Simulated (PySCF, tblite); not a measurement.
Isomers of C7H13N3, one GFN2-xTB conformer each. Single-point energies are computed at PBE0/pcSseg-1 (PySCF, gas phase, no added dispersion term), electronic only.

```csv
SMILES,GFN2-xTB relative energy (kJ/mol)
CCn1ncc(C(C)C)n1,54.2
CCCn1c(C)nnc1C,0.0
CC[C@H](C)n1ncc(C)n1,45.9
Cn1nncc1C(C)(C)C,79.7
Cc1nnn(C(C)C)c1C,49.6
Cc1c(C(C)C)nnn1C,60.0
Cn1cnnc1C(C)(C)C,27.4
CCC(C)(C)n1nccn1,56.0
Cc1nncn1C(C)(C)C,17.7
Cn1cc(C(C)(C)C)nn1,72.6
Cc1[nH]nnc1C(C)(C)C,82.9
```

Conformers: `[CH3:1][CH2:2][n:3]1[n:4][cH:5][c:6]([CH:7]([CH3:8])[CH3:9])[n:10]1` with C1–C2–N3–N4 89°, C5–C6–C7–C8 62°; `[CH3:1][CH2:2][CH2:3][n:4]1[c:5]([CH3:6])[n:7][n:8][c:9]1[CH3:10]` with C1–C2–C3–N4 180°, C2–C3–N4–C5 88°; `[CH3:1][CH2:2][C@H:3]([CH3:4])[n:5]1[n:6][cH:7][c:8]([CH3:9])[n:10]1` with C1–C2–C3–C4 -175°, C2–C3–N5–N6 -123°; `[CH3:1][c:2]1[n:3][n:4][n:5]([CH:6]([CH3:7])[CH3:8])[c:9]1[CH3:10]` with N4–N5–C6–C7 -61°; `[CH3:1][c:2]1[c:3]([CH:4]([CH3:5])[CH3:6])[n:7][n:8][n:9]1[CH3:10]` with C2–C3–C4–C5 127°; `[CH3:1][CH2:2][C:3]([CH3:4])([CH3:5])[n:6]1[n:7][cH:8][cH:9][n:10]1` with C1–C2–C3–C4 179°, C2–C3–N6–N7 64°.

Problem. What does PBE0/pcSseg-1 give for the same structures?

Solution. 
| SMILES | PBE0/pcSseg-1 E (Eh) | PBE0/pcSseg-1 (kJ/mol) | GFN2-xTB (kJ/mol) | point group |
| --- | --- | --- | --- | --- |
| CCCn1c(C)nnc1C | -438.25687 | 0.0 | 0.0 | Cs |
| Cc1nncn1C(C)(C)C | -438.24661 | 26.9 | 17.7 | C1 |
| CC[C@H](C)n1ncc(C)n1 | -438.24488 | 31.5 | 45.9 | C1 |
| Cn1cnnc1C(C)(C)C | -438.24192 | 39.3 | 27.4 | C1 |
| CCn1ncc(C(C)C)n1 | -438.24107 | 41.5 | 54.2 | C1 |
| Cc1nnn(C(C)C)c1C | -438.24066 | 42.6 | 49.6 | Cs |
| CCC(C)(C)n1nccn1 | -438.23848 | 48.3 | 56.0 | C1 |
| Cc1c(C(C)C)nnn1C | -438.23644 | 53.6 | 60.0 | near Cs |
| Cc1[nH]nnc1C(C)(C)C | -438.23460 | 58.5 | 82.9 | C1 |
| Cn1cc(C(C)(C)C)nn1 | -438.23140 | 66.9 | 72.6 | near Cs |
| Cn1nncc1C(C)(C)C | -438.22601 | 81.0 | 79.7 | C1 |

Both levels put the same isomer lowest; measured from each level's own lowest isomer, the values differ by up to 24.4 kJ/mol (Cc1[nH]nnc1C(C)(C)C: 82.9 against 58.5). As drawn, the highest has a quaternary carbon, which the lowest lacks. Neighbours about 10 kJ/mol apart or less (Cc1nncn1C(C)(C)C and CC[C@H](C)n1ncc(C)n1; CC[C@H](C)n1ncc(C)n1 and Cn1cnnc1C(C)(C)C; Cn1cnnc1C(C)(C)C and CCn1ncc(C(C)C)n1; CCn1ncc(C(C)C)n1 and Cc1nnn(C(C)C)c1C; others) can change places with a better method, another conformer or zero-point energy.

Problem. Which frontier levels, dipoles and rotational constants go with these structures?

Solution. 
```
              SMILES  HOMO (eV, PBE0/pcSseg-1)  LUMO (eV)  dipole (D)       A, B, C (MHz)
      CCCn1c(C)nnc1C                     -6.83       0.58        6.36   1878, 1056, 724.9
    Cc1nncn1C(C)(C)C                     -6.89       0.61        6.55   2063, 1217, 927.0
CC[C@H](C)n1ncc(C)n1                     -7.14       0.25        0.50  2218, 906.1, 850.0
    Cn1cnnc1C(C)(C)C                     -6.92       0.49        5.87   2062, 1213, 922.9
    CCn1ncc(C(C)C)n1                     -7.16       0.18        0.46  3243, 713.5, 691.8
    Cc1nnn(C(C)C)c1C                     -6.72       0.29        4.74  2464, 956.4, 816.2
    CCC(C)(C)n1nccn1                     -7.48       0.14        0.56    2067, 1128, 1055
    Cc1c(C(C)C)nnn1C                     -6.82       0.34        4.77  2489, 922.0, 790.9
 Cc1[nH]nnc1C(C)(C)C                     -6.93       0.24        4.59   2020, 1175, 892.0
  Cn1cc(C(C)(C)C)nn1                     -7.15       0.11        4.23  2895, 855.1, 774.4
    Cn1nncc1C(C)(C)C                     -7.15       0.21        5.11   2102, 1173, 907.1
```

Problem. What happens when harmonic zero-point energies from GFN2-xTB frequencies are added?

Solution. 
| SMILES | ZPE (kJ/mol) | electronic (kJ/mol) | with ZPE (kJ/mol) |
| --- | --- | --- | --- |
| CCCn1c(C)nnc1C | 514.8 | 0.0 | 0.0 |
| Cc1nncn1C(C)(C)C | 515.7 | 26.9 | 27.8 |
| CC[C@H](C)n1ncc(C)n1 | 515.7 | 31.5 | 32.3 |
| Cn1cnnc1C(C)(C)C | 515.3 | 39.3 | 39.7 |
| CCn1ncc(C(C)C)n1 | 516.5 | 41.5 | 43.1 |
| Cc1nnn(C(C)C)c1C | 513.0 | 42.6 | 40.7 |
| CCC(C)(C)n1nccn1 | 517.0 | 48.3 | 50.5 |
| Cc1c(C(C)C)nnn1C | 513.3 | 53.6 | 52.1 |
| Cc1[nH]nnc1C(C)(C)C | 514.7 | 58.5 | 58.3 |
| Cn1cc(C(C)(C)C)nn1 | 513.7 | 66.9 | 65.7 |
| Cn1nncc1C(C)(C)C | 515.7 | 81.0 | 81.9 |

The zero-point energies span 4.0 kJ/mol. The lowest isomer stays, but the order above it changes.

Wall-clock times with 23 atoms in the input, where recorded: PBE0/pcSseg-1 NMR shielding in PySCF (11 runs), 42 s to 2.5 min each. They ran on one thread of various AMD EPYC and Arm Neoverse processors (where recorded). Each time covers all that its run computed. Some hosts were shared with other jobs.
